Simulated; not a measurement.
The numbers below are computed, except where a source is named.
Species: Mt. Configuration: [Rn] 5f14 6d7 7s2 (a chosen configuration; the ground configuration is not known). Code: a radial shooting solver on a logarithmic mesh with Libxc functionals. Model: non-relativistic Kohn-Sham, XLYP, spin-unpolarised, spherical densities, point nucleus; relativity is left out, which matters for an element this heavy.

Unscreened Slater integrals over Kohn-Sham orbitals (eV). Empty in this configuration: 7p.

integral,value
"F0(7s,7s)",6.8485
"F0(7s,6d)",8.3169
"G2(7s,6d)",1.5289
"F0(7s,6p)",8.6340
"G1(7s,6p)",0.46264
"F0(7s,6s)",8.6983
"G0(7s,6s)",0.28344
"F0(7s,7p)",5.6014
"G1(7s,7p)",3.3586
"F0(6d,6d)",13.223
"F2(6d,6d)",6.9473
"F4(6d,6d)",4.6206
"F0(6d,6p)",15.046
"F2(6d,6p)",7.5880
"G1(6d,6p)",9.0684
"G3(6d,6p)",5.6676
"F0(6d,6s)",15.460
"G2(6d,6s)",6.3869
"F0(6d,7p)",6.2447
"F2(6d,7p)",1.6400
"G1(6d,7p)",0.66461
"G3(6d,7p)",0.51965
"F0(6p,6p)",18.010
"F2(6p,6p)",9.8895
"F0(6p,6s)",18.791
"G1(6p,6s)",13.061
"F0(6p,7p)",6.3737
"F2(6p,7p)",1.1047
"G0(6p,7p)",0.14983
"G2(6p,7p)",0.20590
"F0(6s,6s)",19.710
"F0(6s,7p)",6.4017
"G1(6s,7p)",0.22402
"F0(7p,7p)",4.8733
"F2(7p,7p)",2.5279

Derived for the open shells (J is the average intra-shell exchange parameter used in DFT+U). 6d: Racah B = F2/49 - 5 F4/441 = 0.08939 eV, C = 35 F4/441 = 0.3667 eV, C/B = 4.10, F4/F2 = 0.665, J = (F2 + F4)/14 = 0.8263 eV.

Cost: the run behind this needed 0.22 s of wall time on one thread (processor not recorded).
